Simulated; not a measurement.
Reactions of CH₈AlNOSi, SMILES `[NH2][AlH][O]C[SiH3]`.

Computed with an electronic-structure code on PBE0-D4/def2-TZVP structures; ΔE is electronic, products minus reactants. CCSD(T)/CBS is the MP2 limit (def2-TZVPP, def2-QZVPP) plus CCSD(T) − MP2 in def2-TZVPP, frozen cores. This one scheme is used for every species. Functionals use def2-TZVPP. Each species was taken in one conformer, which may not be the lowest.

```tsv
reaction	CCSD(T)/CBS(def2) (eV)
`[NH2][AlH][O]C[SiH3]` + H₂ → `[AlH2][O]C[SiH3]` + NH₃	0.77
`[NH2][AlH][O]C[SiH3]` + `OCO` → `OCOC[SiH3]` + `[NH2][AlH][OH]`	-0.15
`[NH2][AlH][O]C[SiH3]` + CH₄ → `[CH3][AlH][O]C[SiH3]` + NH₃	?
`[NH2][AlH][O]C[SiH3]` + `CNC=O` → `CNC(=O)[SiH3]` + `C[O][AlH][NH2]`	-0.02
`[NH2][AlH][O]C[SiH3]` → `C[O][AlH][NH2]` + `[SiH2]`	2.26
```

(1) Fill in the missing values. (An estimate is asked.)

Largest T1 diagnostic: 0.016, for `CNC(=O)[SiH3]`.

Results:

(1) The calculation gave: `[NH2][AlH][O]C[SiH3]` + CH₄ → `[CH3][AlH][O]C[SiH3]` + NH₃: +0.99 eV.

Wall-clock times of runs on species here: PBE0-D4/def2-TZVP vibrational analysis (9 runs), 0.15 s to 3.6 min each. They ran on 2 to 4 threads of various AMD EPYC and Arm Neoverse processors (where recorded). Some shared hosts; development build.
